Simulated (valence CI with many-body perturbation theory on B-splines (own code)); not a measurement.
# Md XX: electric-dipole lines

Method: configuration interaction combined with many-body perturbation theory (CI+MBPT): four valence electrons over a frozen Dirac-Fock core [Xe] 4f14 5d10, a basis of 8 s, 8 p, 9 d, 9 f, 6 g, 3 h, 2 i functions for each j, with the one-electron correlation potential Σ1, the two-electron term Σ2, the three-electron term Σ3, Breit, model QED; selected CI, second order for the rest (own B-spline code, finite nucleus).

No measured levels were compared; by estimate terms of the open shell hold to a few per cent of their energy, and close levels can change places; configurations with another count of f electrons can be misplaced by thousands of cm⁻¹. Core correlation moves these levels by up to 26000 cm⁻¹, and in measured spectra 5 to 20 % of such shifts remained as error; rates that hang on mixing are uncertain with them.

Lines 101 to 150 of 213 in falling wavelength, among levels below 249150 cm⁻¹, chosen from the strongest by gf and those to the six lowest levels. Wavelengths and rates use the calculated energies, so an error of 2000 cm⁻¹ moves a line at 56.15 nm by 1.1 % and its rate by three times that or more. Electric multipoles are in the length gauge, E1 and E2 with the static RPA response of the core. Weak lines are less certain than strong ones. Lines between different terms over intervals too small for the method are left out, as are lines whose strength nearly cancels. Where a level lies close to another of its J and parity, the split of strength between their lines is uncertain. The highest levels of a list are the least certain.

Levels are named by their leading jj configuration (3d3/2^4 stands for four electrons in 3d with j = 3/2), which in mixed levels can hold well under half, so a name can repeat and another be missing. Letters in brackets count levels of one name in rising energy.

```
λ vac (nm)                       Upper                   Lower   A (s⁻¹)  S (a.u.)
     56.15  (5f5/2^2 5f7/2 6s) J=4 [c]  (5f5/2 5f7/2 6s^2) J=4  1.26e+05  9.91e-05
     55.97  (5f5/2 5f7/2^2 6s) J=5 [c]      (5f7/2^2 6s^2) J=6  1.85e+06  1.76e-03
     55.83  (5f5/2 5f7/2^2 6s) J=2 [b]  (5f5/2 5f7/2 6s^2) J=1  1.46e+07  6.26e-03
     55.78  (5f5/2^2 5f7/2 6s) J=1 [b]      (5f5/2^2 6s^2) J=0  2.13e+06  5.49e-04
     55.74        (5f5/2^3 6s) J=2 [b]      (5f5/2^2 6s^2) J=2  1.80e+05  7.71e-05
     55.69  (5f5/2^2 5f7/2 6s) J=3 [b]  (5f5/2 5f7/2 6s^2) J=3  6.79e+06  4.05e-03
     55.68  (5f5/2^2 5f7/2 6s) J=7 [c]  (5f5/2 5f7/2 6s^2) J=6  7.36e+05  9.41e-04
     55.57  (5f5/2^2 5f7/2 6s) J=3 [b]  (5f5/2 5f7/2 6s^2) J=4  1.36e+05  8.07e-05
     55.43  (5f5/2^2 5f7/2 6s) J=4 [b]  (5f5/2 5f7/2 6s^2) J=5  4.54e+05  3.44e-04
     55.17  (5f5/2^2 5f7/2 6s) J=5 [d]  (5f5/2 5f7/2 6s^2) J=6  6.89e+06  6.28e-03
     55.05  (5f5/2 5f7/2^2 6s) J=3 [b]      (5f7/2^2 6s^2) J=4  6.79e+05  3.92e-04
     54.96  (5f5/2 5f7/2^2 6s) J=7 [b]      (5f7/2^2 6s^2) J=6  7.28e+06  8.95e-03
     54.88  (5f5/2^2 5f7/2 6s) J=6 [b]  (5f5/2 5f7/2 6s^2) J=5  2.29e+06  2.43e-03
     54.74      (5f5/2 5f7/2^2 6s) J=0  (5f5/2 5f7/2 6s^2) J=1  9.90e+06  8.01e-04
     54.67  (5f5/2 5f7/2^2 6s) J=5 [c]      (5f7/2^2 6s^2) J=4  1.12e+06  9.97e-04
     54.54  (5f5/2^2 5f7/2 6s) J=3 [c]  (5f5/2 5f7/2 6s^2) J=3  2.37e+05  1.33e-04
     54.43  (5f5/2^2 5f7/2 6s) J=3 [c]  (5f5/2 5f7/2 6s^2) J=4  1.13e+06  6.32e-04
     54.38            (5f5/2^3 6s) J=3      (5f5/2^2 6s^2) J=2  3.04e+06  1.69e-03
     54.30  (5f5/2^2 5f7/2 6s) J=4 [c]  (5f5/2 5f7/2 6s^2) J=5  4.89e+01  3.48e-08
     54.29  (5f5/2^2 5f7/2 6s) J=5 [c]  (5f5/2 5f7/2 6s^2) J=4  1.09e+05  9.47e-05
     53.89  (5f5/2 5f7/2^2 6s) J=3 [a]  (5f5/2 5f7/2 6s^2) J=2  1.15e+06  6.23e-04
     53.58  (5f5/2^2 5f7/2 6s) J=2 [c]  (5f5/2 5f7/2 6s^2) J=3  8.66e+06  3.29e-03
     53.56  (5f5/2^2 5f7/2 6s) J=1 [c]      (5f5/2^2 6s^2) J=0  3.72e+06  8.47e-04
     53.41  (5f5/2^2 5f7/2 6s) J=2 [a]      (5f5/2^2 6s^2) J=2  1.15e+06  4.33e-04
     53.13  (5f5/2 5f7/2^2 6s) J=2 [c]  (5f5/2 5f7/2 6s^2) J=1  1.60e+06  5.93e-04
     52.95  (5f5/2^2 5f7/2 6s) J=3 [a]      (5f5/2^2 6s^2) J=2  4.33e+06  2.22e-03
     52.55  (5f5/2^2 5f7/2 6s) J=5 [c]  (5f5/2 5f7/2 6s^2) J=5  8.94e+06  7.04e-03
     52.51  (5f5/2 5f7/2^2 6s) J=1 [a]  (5f5/2 5f7/2 6s^2) J=2  4.46e+06  9.57e-04
     52.44  (5f5/2^2 5f7/2 6s) J=5 [a]      (5f5/2^2 6s^2) J=4  2.56e+05  2.01e-04
     52.23  (5f5/2^2 5f7/2 6s) J=6 [c]  (5f5/2 5f7/2 6s^2) J=5  8.14e+06  7.44e-03
     52.22  (5f5/2 5f7/2^2 6s) J=2 [d]  (5f5/2 5f7/2 6s^2) J=1  1.76e+06  6.18e-04
     51.83  (5f5/2^2 5f7/2 6s) J=3 [d]  (5f5/2 5f7/2 6s^2) J=3  1.04e+06  4.98e-04
     51.81  (5f5/2^2 5f7/2 6s) J=5 [d]  (5f5/2 5f7/2 6s^2) J=4  3.75e+05  2.83e-04
     51.73  (5f5/2^2 5f7/2 6s) J=3 [d]  (5f5/2 5f7/2 6s^2) J=4  4.48e+05  2.14e-04
     51.53  (5f5/2 5f7/2^2 6s) J=3 [b]  (5f5/2 5f7/2 6s^2) J=2  8.31e+05  3.93e-04
     51.50            (5f5/2^3 6s) J=3      (5f5/2^2 6s^2) J=4  9.01e+03  4.25e-06
     51.38  (5f5/2 5f7/2^2 6s) J=2 [a]  (5f5/2 5f7/2 6s^2) J=3  2.31e+05  7.73e-05
     51.18  (5f5/2 5f7/2^2 6s) J=5 [a]  (5f5/2 5f7/2 6s^2) J=4  1.98e+05  1.44e-04
     51.14  (5f5/2 5f7/2^2 6s) J=5 [b]  (5f5/2 5f7/2 6s^2) J=6  1.12e+06  8.10e-04
     50.97  (5f5/2 5f7/2^2 6s) J=2 [c]  (5f5/2 5f7/2 6s^2) J=2  8.10e+06  2.65e-03
     50.79  (5f5/2 5f7/2^2 6s) J=6 [c]  (5f5/2 5f7/2 6s^2) J=6  2.76e+06  2.32e-03
     50.74  (5f5/2 5f7/2^2 6s) J=4 [a]  (5f5/2 5f7/2 6s^2) J=3  6.65e+06  3.86e-03
     50.68  (5f5/2^2 5f7/2 6s) J=4 [a]      (5f5/2^2 6s^2) J=4  1.31e+06  7.55e-04
     50.64  (5f5/2 5f7/2^2 6s) J=4 [a]  (5f5/2 5f7/2 6s^2) J=4  1.32e+04  7.59e-06
     50.51  (5f5/2^2 5f7/2 6s) J=4 [d]  (5f5/2 5f7/2 6s^2) J=3  6.46e+05  3.70e-04
     50.48  (5f5/2^2 5f7/2 6s) J=1 [a]      (5f5/2^2 6s^2) J=2  1.24e+07  2.36e-03
     50.42  (5f5/2^2 5f7/2 6s) J=4 [d]  (5f5/2 5f7/2 6s^2) J=4  1.67e+06  9.49e-04
     50.39  (5f5/2 5f7/2^2 6s) J=1 [b]  (5f5/2 5f7/2 6s^2) J=2  4.46e+06  8.46e-04
     50.23  (5f5/2^2 5f7/2 6s) J=5 [d]  (5f5/2 5f7/2 6s^2) J=5  3.27e+06  2.25e-03
     50.22  (5f5/2 5f7/2^2 6s) J=1 [a]      (5f5/2^2 6s^2) J=0  5.38e+06  1.01e-03
```

The calculation behind this took 7.3 min on one thread of Arm Neoverse V1. The host was shared, so the time is rough.
